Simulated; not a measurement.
Reaction (substitution at a C–Si bond): `NC(=O)[SiH2]Cl` + H₂S → `NC(=O)S` + `[SiH3]Cl`

Computed with an electronic-structure code on PBE0-D4/def2-TZVP structures; ΔE is electronic, products minus reactants. CCSD(T)/CBS adds triple-zeta CCSD(T) − MP2 to the extrapolated MP2 energy (def2 sets, frozen cores). This one scheme is used for every species. DFT in def2-TZVPP. B3LYP here is the variant with VWN-RPA as its local correlation; programs differ in this. One conformer a species, not always the lowest.

`NC(=O)[SiH2]Cl`:

Cartesian coordinates in Å:
```
N 1.556 -0.049 -0.108
C 0.458 0.026 0.666
O 0.478 0.095 1.882
Si -1.283 0.029 -0.114
Cl -1.177 -0.095 -2.176
H 2.468 -0.049 0.322
H 1.480 -0.104 -1.109
H -2.024 -1.146 0.389
H -1.956 1.294 0.247
```

H₂S:

Z-matrix (Å, degrees):
```
S
H 1 1.341
H 1 1.341 2 92.3
```

`NC(=O)S`:

Cartesian coordinates in Å:
```
N -0.188 0.451 0.766
C -0.543 -0.157 -0.394
O -1.666 -0.203 -0.820
S 0.769 -0.964 -1.312
H 0.768 0.671 0.973
H -0.906 0.997 1.214
H 1.766 -0.796 -0.428
```

`[SiH3]Cl`:

Z-matrix (Å, degrees):
```
Si
Cl 1 2.054
H 1 1.481 2 108.5
H 1 1.481 2 108.5 3 -120.0
H 1 1.481 2 108.5 3 120.0
```

Is it downhill or uphill in electronic energy at CCSD(T)/CBS, and by how much? (An estimate is asked.)

The calculation gave: Uphill: ΔE = +0.21 eV.

What do these levels give: PBE-D4, PBE0-D4, B3LYP-D4, ωB97M-V, B2PLYP, r2SCAN, B3LYP, HF/def2-TZVPP, HF/def2-QZVPP, SCS-MP2/def2-QZVPP, HF/CBS(def2), MP2/CBS(def2)? (An estimate is asked.)

The calculation gave: PBE-D4 0.18, PBE0-D4 0.17, B3LYP-D4 0.20, ωB97M-V 0.21, B2PLYP 0.17, r2SCAN 0.14, B3LYP 0.16, HF/def2-TZVPP 0.12, HF/def2-QZVPP 0.12, SCS-MP2/def2-QZVPP 0.18, HF/CBS(def2) 0.12, MP2/CBS(def2) 0.19 eV.

Largest T1 diagnostic among the species: 0.015.

In def2-TZVPP, CCSD(T) changes the Hartree–Fock value by +0.09 eV (the triples alone add −0.00 eV) and MP2 changes it by +0.06 eV. The D4 term adds +0.03 eV with B3LYP and +0.02 eV with PBE0; it sums over pairs of atoms, weighted by their polarisabilities, and B3LYP, whose exchange is more repulsive, gets the larger term.

Wall times of runs on species here (3 to 9 atoms): PBE-D4/def2-TZVPP single point (4 runs), 0.2 to 2.6 s each; B3LYP-D4/def2-TZVPP single point (4 runs), 0.25 to 4.8 s each; wB97M-V/def2-TZVPP single point (4 runs), 0.7 to 12 s each; PBE0-D4/def2-TZVP relaxation (4 runs), 0.6 to 30 s each; MP2/def2-QZVPP single point (2 runs), 11 to 20 s each; CCSD(T)/def2-TZVPP single point (4 runs), 0.3 s to 2.1 min each. They ran on 2 to 4 threads of Arm Neoverse V1 or Arm Neoverse V2 (where recorded). Some hosts were shared, so the times are rough. The program was a development build.
